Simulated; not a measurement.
## Nudged elastic band run: Cl2FSi

Input:

```yaml
crystal:
  periodic: [false, false, false]
  atoms:
    - { symbol: F, position_ang: [1.242836, -0.413507, 0.93421] }
    - { symbol: Si, position_ang: [0.109574, -0.443917, -0.225299] }
    - { symbol: Cl, position_ang: [-1.738544, -0.371121, 0.704805] }
    - { symbol: Cl, position_ang: [0.386135, 1.228535, -1.413726] }
magnetization:
  spin_polarized: true
  initial_magnetization: 1
basis:
  gaussian: { orbitals: def2-SVP }
hamiltonian:
  xc: b3lyp
  dispersion: d4
neb:
  order_check: false
  images: 7
  f_tol: 0.03
  max_iterations: 42
  final_atoms:
    - { symbol: F, position_ang: [1.24945135, -0.734259, 0.69865207] }
    - { symbol: Si, position_ang: [0.09318842, 0.35053369, 0.35813949] }
    - { symbol: Cl, position_ang: [-1.73365906, -0.60797081, 0.5308647] }
    - { symbol: Cl, position_ang: [0.39102029, 0.99168613, -1.58766625] }
  initial_path:
    images:
      - { positions_ang: [[1.242836, -0.413507, 0.93421], [0.109574, -0.443917, -0.225299], [-1.738544, -0.371121, 0.704805], [0.386135, 1.228535, -1.413726]] }
      - { positions_ang: [[1.28900086, -0.4382809, 0.89033081], [0.08484059, -0.35265211, -0.14230186], [-1.77651884, -0.40537164, 0.67699255], [0.40267839, 1.19629465, -1.4250315]] }
      - { positions_ang: [[1.33516572, -0.46305479, 0.84645161], [0.06010718, -0.26138722, -0.05930471], [-1.81449368, -0.43962228, 0.6491801], [0.41922178, 1.16405429, -1.436337]] }
      - { positions_ang: [[1.38133058, -0.48782869, 0.80257242], [0.03537377, -0.17012234, 0.02369243], [-1.85246852, -0.47387292, 0.62136765], [0.43576517, 1.13181394, -1.4476425]] }
      - { positions_ang: [[1.42749543, -0.51260258, 0.75869322], [0.01064036, -0.07885745, 0.10668958], [-1.89044336, -0.50812355, 0.59355519], [0.45230856, 1.09957359, -1.45894799]] }
      - { positions_ang: [[1.38298441, -0.56801669, 0.74368293], [0.03127738, 0.02849034, 0.16955205], [-1.85124728, -0.53308537, 0.57788257], [0.43698649, 1.07260172, -1.49112756]] }
      - { positions_ang: [[1.33847339, -0.62343079, 0.72867264], [0.05191439, 0.13583812, 0.23241453], [-1.81205121, -0.55804718, 0.56220995], [0.42166442, 1.04562986, -1.52330712]] }
      - { positions_ang: [[1.29396237, -0.6788449, 0.71366236], [0.07255141, 0.24318591, 0.29527701], [-1.77285514, -0.583009, 0.54653732], [0.40634236, 1.01865799, -1.55548669]] }
      - { positions_ang: [[1.24945135, -0.734259, 0.69865207], [0.09318842, 0.35053369, 0.35813949], [-1.73365906, -0.60797081, 0.5308647], [0.39102029, 0.99168613, -1.58766625]] }
```

Command:

```bash
$ dft run input.yaml --threads 1 --pin off --max-ram 2048MiB --backend cpu --events-out ev --progress --plain --runs-dir out
```

Output, in part (warnings, iteration lines, the closing report on the highest movable image, with atoms numbered from 0):

```
NEB end point (image 0): max|allowed force component| = 1.062e-2 eV/Å (the criterion of neb.relax_end_points is 1.000e-2)
NEB end point (image 8): max|allowed force component| = 1.215e-2 eV/Å (the criterion of neb.relax_end_points is 1.000e-2)
NEB iter   1: max|band force component| = 2.757e0 eV/Å  barrier→ = 1.6506 eV  barrier← = 1.6506 eV  Δτ_max = 0.1059 Å  (294 SCF iters)
NEB iter   2: max|band force component| = 1.001e0 eV/Å  barrier→ = 1.3018 eV  barrier← = 1.3018 eV  Δτ_max = 0.0196 Å  (217 SCF iters)
NEB iter   3: max|band force component| = 6.085e-1 eV/Å  barrier→ = 1.2930 eV  barrier← = 1.2930 eV  Δτ_max = 0.0151 Å  (202 SCF iters)
NEB iter   4: max|band force component| = 1.560e-1 eV/Å  barrier→ = 1.2899 eV  barrier← = 1.2899 eV  CI = image 4  Δτ_max = 0.0178 Å  (203 SCF iters)
NEB iter   5: max|band force component| = 5.209e-2 eV/Å  barrier→ = 1.2877 eV  barrier← = 1.2877 eV  CI = image 4  Δτ_max = 0.0313 Å  (196 SCF iters)
NEB iter   6: max|band force component| = 1.452e-1 eV/Å  barrier→ = 1.2830 eV  barrier← = 1.2830 eV  CI = image 4  Δτ_max = 0.0157 Å  (197 SCF iters)
NEB iter   7: max|band force component| = 1.605e-1 eV/Å  barrier→ = 1.2790 eV  barrier← = 1.2790 eV  CI = image 4  Δτ_max = 0.0314 Å  (194 SCF iters)
NEB iter   8: max|band force component| = 1.587e-1 eV/Å  barrier→ = 1.2690 eV  barrier← = 1.2690 eV  CI = image 4  Δτ_max = 0.0625 Å  (194 SCF iters)
NEB iter   9: max|band force component| = 1.411e-1 eV/Å  barrier→ = 1.2466 eV  barrier← = 1.2466 eV  CI = image 4  Δτ_max = 0.0625 Å  (199 SCF iters)
NEB iter  10: max|band force component| = 9.135e-2 eV/Å  barrier→ = 1.2302 eV  barrier← = 1.2302 eV  CI = image 4  Δτ_max = 0.0295 Å  (200 SCF iters)
NEB iter  11: max|band force component| = 5.120e-2 eV/Å  barrier→ = 1.2282 eV  barrier← = 1.2282 eV  CI = image 4  Δτ_max = 0.0048 Å  (187 SCF iters)
NEB iter  12: max|band force component| = 3.950e-2 eV/Å  barrier→ = 1.2280 eV  barrier← = 1.2280 eV  CI = image 4  Δτ_max = 0.0013 Å  (170 SCF iters)
NEB iter  13: max|band force component| = 2.465e-2 eV/Å  barrier→ = 1.2280 eV  barrier← = 1.2280 eV  CI = image 4  Δτ_max = 0.0000 Å  (353 SCF iters)
Total energy: -35630.22128067 eV, -1309.3864810334 hartree
Atom 0 at     1.664248    -0.452947     0.689738 Å, force    -0.000495     0.000626    -0.000868 eV/Å
Atom 1 at     0.093560    -0.197592     0.270553 Å, force    -0.016215    -0.004957     0.005899 eV/Å
Atom 2 at    -2.072736    -0.386360     0.420835 Å, force     0.016578     0.002002    -0.001902 eV/Å
Atom 3 at     0.314929     1.036888    -1.381136 Å, force     0.000132     0.002329    -0.003129 eV/Å
Dipole moment:     0.020275    -0.022886     0.031789 e Å
```

It converged. A vibrational analysis at the climbing image gives one clearly imaginary mode, 400i cm⁻¹: a first-order saddle point.

Final band (atoms are numbered from 1 in the order of the input):

| image | path coordinate (Å) | energy (kcal/mol) | height of Si2 over the plane of its neighbours (Å) |
| --- | --- | --- | --- |
| 0 | 0.00 | 0.0 | 0.66 |
| 1 | 0.24 | 2.5 | 0.59 |
| 2 | 0.47 | 9.8 | 0.46 |
| 3 | 0.71 | 20.8 | 0.26 |
| 4 | 0.94 | 28.3 | 0.00 |
| 5 | 1.18 | 20.8 | -0.26 |
| 6 | 1.41 | 9.8 | -0.46 |
| 7 | 1.65 | 2.5 | -0.59 |
| 8 | 1.88 | 0.0 | -0.66 |

Run time: 5.2 min on 1 CPU thread of a shared host.
